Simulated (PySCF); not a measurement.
AlF₃, charge -1, doublet, at a GFN2-xTB geometry (such geometries of metal compounds can be far from the true shape) (a state made from the parent by changing its charge; the spin is typed, not shown lowest).

Here is a job for PySCF.
```python
from pyscf import gto, scf, dft, solvent

mol = gto.Mole()
mol.atom = '''
    Al    0.000000    0.000000   -0.000000
    F    -1.490246   -0.955511    0.061260
    F    -0.022728    1.633369   -0.684964
    F     1.512974   -0.677858    0.623704
'''
mol.basis = 'def2-svp'
mol.charge = -1
mol.spin = 1
mol.verbose = 4
mol.build()

mf = dft.UKS(mol)
mf.xc = 'pbe'
mf = mf.PCM()
mf.with_solvent.method = 'IEF-PCM'
mf.with_solvent.eps = 78.3553
mf.kernel()
```

Problem. Estimate the <S^2> that PBE/def2-SVP, IEF-PCM(water) in PySCF returns for this input.

Solution. 0.753

Problem. What is the computed total energy (PBE/def2-SVP, IEF-PCM(water))?

Solution. -541.5137 Eh

Problem. What number of basis functions does PBE/def2-SVP, IEF-PCM(water) give?

Solution. 60

Problem. What is the computed nuclear repulsion energy (PBE/def2-SVP, IEF-PCM(water))?

Solution. 146.7731 Eh

These values belong to the state on which the SCF converged, which isn't shown to be the lowest.
